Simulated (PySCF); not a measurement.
C4H8BN (SMILES C=CB(N)C=C), singlet, at a GFN2-xTB geometry; PySCF with PBE0/6-31G, IEF-PCM(2-propanol).

PySCF was given this input:
```python
from pyscf import gto, scf, dft, solvent

mol = gto.M(
    atom='''
B     0.135673    0.404100    0.138318
C    -1.091938   -0.555223    0.310752
C    -1.519506   -1.050113    1.465671
H    -1.629165   -0.855820   -0.582863
H    -2.362155   -1.721519    1.543083
H    -1.027672   -0.820118    2.398877
C     1.044359    0.375844   -1.136144
C     0.980529   -0.522898   -2.111831
H     1.803859    1.148640   -1.228059
H     1.637924   -0.507483   -2.969047
H     0.262067   -1.326738   -2.092357
N     0.435054    1.316930    1.140317
H    -0.100273    1.402036    1.987757
H     1.211010    1.956325    1.098110
''',
    basis='6-31g',
    charge=0,
    spin=0,
    verbose=4,
)

mf = dft.RKS(mol)
mf.xc = 'pbe0'
mf = mf.PCM()
mf.with_solvent.method = 'IEF-PCM'
mf.with_solvent.eps = 19.264
mf.kernel()
```

Question: Predict the main parts of the log of this PySCF run.

Answer: 
```
PySCF version 2.14.0

[INPUT] verbose = 4
[INPUT] num. atoms = 14
[INPUT] num. electrons = 44
[INPUT] charge = 0
[INPUT] spin (= nelec alpha-beta = 2S) = 0
[INPUT] symmetry False subgroup None
[INPUT] Mole.unit = angstrom
[INPUT] Symbol           X                Y                Z      unit          X                Y                Z       unit  Magmom
[INPUT]  1 B      0.135673000000   0.404100000000   0.138318000000 AA    0.256384812498   0.763638326937   0.261383138098 Bohr   0.0
[INPUT]  2 C     -1.091938000000  -0.555223000000   0.310752000000 AA   -2.063463765005  -1.049219408059   0.587236172661 Bohr   0.0
[INPUT]  3 C     -1.519506000000  -1.050113000000   1.465671000000 AA   -2.871450184633  -1.984425969845   2.769716778717 Bohr   0.0
[INPUT]  4 H     -1.629165000000  -0.855820000000  -0.582863000000 AA   -3.078675661727  -1.617265411925  -1.101451438142 Bohr   0.0
[INPUT]  5 H     -2.362155000000  -1.721519000000   1.543083000000 AA   -4.463826013772  -3.253199428235   2.916004257472 Bohr   0.0
[INPUT]  6 H     -1.027672000000  -0.820118000000   2.398877000000 AA   -1.942018625884  -1.549798409826   4.533220536518 Bohr   0.0
[INPUT]  7 C      1.044359000000   0.375844000000  -1.136144000000 AA    1.973552485725   0.710242225561  -2.147000998068 Bohr   0.0
[INPUT]  8 C      0.980529000000  -0.522898000000  -2.111831000000 AA    1.852931267194  -0.988134011083  -3.990782211366 Bohr   0.0
[INPUT]  9 H      1.803859000000   1.148640000000  -1.228059000000 AA    3.408799477332   2.170615015720  -2.320695174807 Bohr   0.0
[INPUT] 10 H      1.637924000000  -0.507483000000  -2.969047000000 AA    3.095227772852  -0.959003882873  -5.610685680962 Bohr   0.0
[INPUT] 11 H      0.262067000000  -1.326738000000  -2.092357000000 AA    0.495234856286  -2.507171459053  -3.953981684817 Bohr   0.0
[INPUT] 12 N      0.435054000000   1.316930000000   1.140317000000 AA    0.822132909397   2.488637025223   2.154886825186 Bohr   0.0
[INPUT] 13 H     -0.100273000000   1.402036000000   1.987757000000 AA   -0.189488507689   2.649464056781   3.756316332187 Bohr   0.0
[INPUT] 14 H      1.211010000000   1.956325000000   1.098110000000 AA    2.288477234110   3.696918460640   2.075127154646 Bohr   0.0

nuclear repulsion = 197.212452266901
number of shells = 46
number of NR pGTOs = 164
number of NR cGTOs = 70
basis = 6-31g
ecp = {}

******** <class 'pyscf.solvent._attach_solvent.PCMRKS'> ********
method = PCMRKS
initial guess = minao
damping factor = 0
level_shift factor = 0
DIIS = <class 'pyscf.scf.diis.CDIIS'>
diis_start_cycle = 1
diis_space = 8
diis_damp = 0
SCF conv_tol = 1e-09
SCF conv_tol_grad = None
SCF max_cycles = 50
direct_scf = True
direct_scf_tol = 1e-13
XC library pyscf.dft.libxc version 7.1.2
    S. Lehtola, C. Steigemann, M. J. T. Oliveira, and M. A. L. Marques,  SoftwareX 7, 1–5 (2018)
XC functionals = pbe0
    C. Adamo and V. Barone,  J. Chem. Phys. 110, 6158 (1999)
    M. Ernzerhof and G. E. Scuseria,  J. Chem. Phys. 110, 5029 (1999)
radial grids:
    Treutler-Ahlrichs [JCP 102, 346 (1995); DOI:10.1063/1.469408] (M4) radial grids

becke partition: Becke, JCP 88, 2547 (1988); DOI:10.1063/1.454033
pruning grids: <function nwchem_prune>
grids dens level: 3
symmetrized grids: False
atomic radii adjust function: <function treutler_atomic_radii_adjust>
small_rho_cutoff = 0
******** <class 'pyscf.solvent.pcm.PCM'> (In testing) ********

WARN: PCM is an experimental feature. It is still in testing.
Features and APIs may be changed in the future.

lebedev_order = 29 (302 grids per sphere)
eps = 19.264
frozen = False
Set gradient conv threshold to 3.16228e-05
Initial guess from minao.
tot grids = 162888
PCM E_diel = -0.000332830088120224
Solvent Energy = -0.000332830088120224
init E= -237.088591855434
  HOMO = -0.310029798353556  LUMO = -0.112466051568995  gap/eV = 5.37598
PCM E_diel = -0.0129886557246109
Solvent Energy = -0.0129886557246109
cycle= 1 E= -236.453929737571  delta_E= 0.635  |g|= 0.442  |ddm|= 3.41
  HOMO = -0.202956581707774  LUMO = 0.027337757550695  gap/eV = 6.26663
PCM E_diel = -0.00589024971142302
Solvent Energy = -0.00589024971142302
cycle= 2 E= -236.455936098533  delta_E= -0.00201  |g|= 0.447  |ddm|= 0.869
  HOMO = -0.263767423654858  LUMO = -0.0172702250973378  gap/eV = 6.70753
PCM E_diel = -0.00748067188875946
Solvent Energy = -0.00748067188875946
cycle= 3 E= -236.506017558855  delta_E= -0.0501  |g|= 0.0817  |ddm|= 0.458
  HOMO = -0.264169725009592  LUMO = -0.0214639935931678  gap/eV = 6.60436
PCM E_diel = -0.00785069703230084
Solvent Energy = -0.00785069703230084
cycle= 4 E= -236.507673022202  delta_E= -0.00166  |g|= 0.0171  |ddm|= 0.0786
  HOMO = -0.263499617904643  LUMO = -0.020576831791649  gap/eV = 6.61027
PCM E_diel = -0.00785526384093355
Solvent Energy = -0.00785526384093355
cycle= 5 E= -236.507744042179  delta_E= -7.1e-05  |g|= 0.00557  |ddm|= 0.0187
  HOMO = -0.263538905516803  LUMO = -0.0202801799664376  gap/eV = 6.61941
PCM E_diel = -0.00780914967208329
Solvent Energy = -0.00780914967208329
cycle= 6 E= -236.50775248938  delta_E= -8.45e-06  |g|= 0.00157  |ddm|= 0.00646
  HOMO = -0.263493190459585  LUMO = -0.0202581094320569  gap/eV = 6.61876
PCM E_diel = -0.00781413196502738
Solvent Energy = -0.00781413196502738
cycle= 7 E= -236.507753084951  delta_E= -5.96e-07  |g|= 0.000262  |ddm|= 0.00139
  HOMO = -0.263513196512487  LUMO = -0.0202669448205555  gap/eV = 6.61907
PCM E_diel = -0.00781440658499256
Solvent Energy = -0.00781440658499256
cycle= 8 E= -236.507753103651  delta_E= -1.87e-08  |g|= 3.3e-05  |ddm|= 0.000309
  HOMO = -0.26351228798155  LUMO = -0.0202663547709461  gap/eV = 6.61906
PCM E_diel = -0.00781468932103602
Solvent Energy = -0.00781468932103602
cycle= 9 E= -236.507753103759  delta_E= -1.08e-10  |g|= 2.72e-05  |ddm|= 4.99e-05
  HOMO = -0.263512027994155  LUMO = -0.0202652628948297  gap/eV = 6.61908
PCM E_diel = -0.00781452393333659
Solvent Energy = -0.00781452393333659
Extra cycle  E= -236.507753103474  delta_E= 2.84e-10  |g|= 4.27e-05  |ddm|= 5.78e-05
converged SCF energy = -236.507753103474
```
